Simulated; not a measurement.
Reactions of C2H6AlNSe (`[CH3][AlH][C](=N)[SeH]`).

Isolated molecules relaxed with PBE0-D4/def2-TZVP; ΔE leaves out vibrations. CCSD(T)/CBS is the MP2 limit (def2-TZVPP, def2-QZVPP) plus CCSD(T) − MP2 in def2-TZVPP, frozen cores. This one scheme is used for every species. For Ge, Se outer-core shells are correlated without core-valence functions, which leaves a few kJ/mol of doubt a bond. Scalar relativity is left out up to krypton. One conformer a species, not always the lowest.

Question: Order these by ΔE at CCSD(T)/CBS, lowest first. (An estimate is asked.)
A. `[CH3][AlH][C](=N)[SeH]` + CH₃SH → `[CH3][AlH][S]C` + `N=C[SeH]`
B. `[CH3][AlH][C](=N)[SeH]` + NH₃ → `N=C(N)[SeH]` + `[CH3][AlH2]`
C. `[CH3][AlH][C](=N)[SeH]` + `Cl[CH2][GeH3]` → `Cl[CH2][GeH2][SeH]` + `[CH3][AlH][CH]=N`

Answer: A (-100.5 kJ/mol), C (-62.1 kJ/mol), B (+27.1 kJ/mol).

Largest T1 diagnostic: 0.012, for `[CH3][AlH][C](=N)[SeH]`.

Wall-clock times of runs on species here: PBE0-D4/def2-TZVP vibrational analysis (8 runs), 7.5 s to 4.1 min each. They ran on 2 to 4 threads of various AMD EPYC, Arm Neoverse and Intel Xeon processors (where recorded). Some shared hosts; development build.
